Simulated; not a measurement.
Isolated molecules relaxed with PBE0-D4/def2-TZVP; ΔE leaves out vibrations. CBS: MP2 limit from def2 TZ/QZ plus the TZ coupled-cluster correction, frozen cores. This one scheme is used for every species. Functionals use def2-TZVPP. B3LYP here is the variant with VWN-RPA as its local correlation; programs differ in this. One conformer a species, not always the lowest.

Consider the silylene formation by 1,1-elimination: `C=C[SiH2][Si](O)(O)F` → `C=C[SiH2]O` + `O[Si]F`.

| level | ΔE (kcal/mol) |
| --- | --- |
| PBE-D4 | 38.0 |
| PBE0-D4 | 41.1 |
| B3LYP-D4 | 35.7 |
| PBE | 34.9 |
| CCSD/def2-TZVPP | 35.6 |
| HF/def2-QZVPP | 33.2 |
| SCS-MP2/def2-QZVPP | 36.0 |
| HF/CBS(def2) | 33.2 |

Question: What does CCSD(T)/CBS give? (An estimate is asked.)

Answer: Computed: +37.2 kcal/mol. The listed levels differ from it by 0.8, 3.9, -1.5, -2.3, -1.6, -4.0, -1.2, -4.0 kcal/mol.

Largest T1 diagnostic among the species: 0.015.

In def2-TZVPP, CCSD(T) changes the Hartree–Fock value by +2.7 kcal/mol (the triples alone add +0.6 kcal/mol) and MP2 changes it by +4.3 kcal/mol. From PBE to PBE0 (25 % exact exchange), in def2-TZVPP and without D4, ΔE moves by +3.4 kcal/mol. The D4 term adds +4.9 kcal/mol with B3LYP and +2.8 kcal/mol with PBE0; it sums over pairs of atoms, weighted by their polarisabilities, and B3LYP, whose exchange is more repulsive, gets the larger term.

CCSD(T)/CBS has its own doubt, a few kJ/mol and more with outer-core shells, so smaller differences from it don't rank the levels.

Wall times of runs on species here (4 to 10 atoms): CCSD(T)/def2-QZVPP single point, 5 s on one NVIDIA H100 GPU, with 2 threads; PBE0-D4/def2-TZVP vibrational analysis (2 runs), 25 s to 4 min each on 2 threads. The processor wasn't recorded. Some GPUs were shared, so the times are rough. The program was a development build.
